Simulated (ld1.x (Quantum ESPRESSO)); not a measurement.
## Transferability test, RRKJ potential for Li

* Element: Li
* Generator: ld1.x (Quantum ESPRESSO) 7.5
* Type: norm-conserving RRKJ (Kleinman–Bylander form)
* Functional: PBEsol
* Relativity: non-relativistic
* Frozen core: none
* Valence charge: 3
* Reference configuration: 1s2 2s0 2p1
* Partial waves: 1s (bound): rc 0.70 bohr; 3d channel at 0.3 Ry: rc 4.60 bohr; 2p (bound): rc 4.20 bohr
* Local potential: the p channel
* Core correction: none

Energies are relative to the spin-unpolarised reference configuration 1s2 2s0 2p1; without spin polarisation the order of configurations can differ from experiment.

| valence configuration | charge | ΔE all-electron (eV) | error AE − PS (meV) |
| --- | --- | --- | --- |
| 1s2 2s1 2p0 | 0 | -1.761 | +213 |
| 1s2 2s0 2p0 | +1 | 3.426 | +17 |
| 1s2 2s0.5 2p0 | +0.5 | 0.252 | +138 |
| 1s1 2s1 2p0 | +1 | 66.011 | +345 |

Note: ghost state, extra bound levels that the all-electron valence spectrum of the same l lacks: d at -24.3 eV. A true bound ghost makes a file unfit for plane-wave use.

The calculation behind this took 0.45 s (wall time) on one thread (processor not recorded).
